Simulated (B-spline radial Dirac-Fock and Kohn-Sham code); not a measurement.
**Core and valence levels of Bi⁴⁺**

System: Bi⁴⁺, [Xe] 4f14 5d10 6s1, inside a Watson sphere of charge -4 and radius 3 Å (a model of the Madelung potential; inside it an electron's potential energy is raised by 19.2 eV); nuclear rms radius 5.5211 fm (A = 209).

Calculated with a radial atomic solver, using multi-electron Dirac-Fock with separately optimised hole states, Breit and Lamb-shift corrections added in first order. Correlation energy is missing from these numbers. Energies are counted from the vacuum level. Subshells whose hole state is unreliable or did not converge are left out.

All terms are in eV, carry their sign (relaxation lowers the binding energy) and add up to the binding energy; ⟨r⟩ is the mean radius of the orbital in the initial state.

```
  subshell  −ε (Koopmans)  relaxation    Breit      QED  binding energy  ⟨r⟩ (bohr)
    K (1s)        91164.4      -94.79  -336.61  -178.24         90554.8       0.016
   L1 (2s)        16549.9      -56.39   -39.57   -27.68         16426.3       0.066
L2 (2p1/2)        15872.2      -61.48   -65.49    -0.96         15744.3       0.054
L3 (2p3/2)        13549.0      -57.11   -37.52    -3.18         13451.2       0.063
   M1 (3s)         4084.4      -31.11    -7.43    -6.48          4039.3       0.171
M2 (3p1/2)         3779.8      -32.40   -12.70    -0.40          3734.3       0.162
M3 (3p3/2)         3253.1      -29.99    -6.72    -0.82          3215.6       0.178
M4 (3d3/2)         2760.0      -33.26    -5.55     0.48          2721.7       0.155
M5 (3d5/2)         2649.3      -32.43    -3.57     0.19          2613.5       0.160
   N1 (4s)          994.1      -12.83    -1.56    -1.64           978.1       0.377
N2 (4p1/2)          860.8      -12.77    -2.75    -0.07           845.2       0.378
N3 (4p3/2)          729.3      -11.42    -1.23    -0.17           716.5       0.411
N4 (4d3/2)          512.4      -11.38    -0.78     0.13           500.4       0.415
N5 (4d5/2)          487.6      -10.95    -0.34     0.07           476.3       0.426
N6 (4f5/2)          204.3      -11.05     0.14     0.10           193.5       0.436
N7 (4f7/2)          198.6      -10.83     0.32     0.08           188.2       0.442
O2 (5p1/2)          155.1       -2.82    -0.45     0.00           151.8       0.895
O3 (5p3/2)          129.7       -2.29    -0.16    -0.02           127.2       0.977
O4 (5d3/2)          58.92       -1.61    -0.04     0.03           57.30       1.176
O5 (5d5/2)          55.67       -1.46     0.02     0.02           54.25       1.214
   P1 (6s)          35.32       -0.23    -0.04    -0.06           34.98       1.991
```

For the deepest level, K (1s), the Breit terms make up -0.372 % of the binding energy, QED -0.197 % and orbital relaxation -0.105 %.
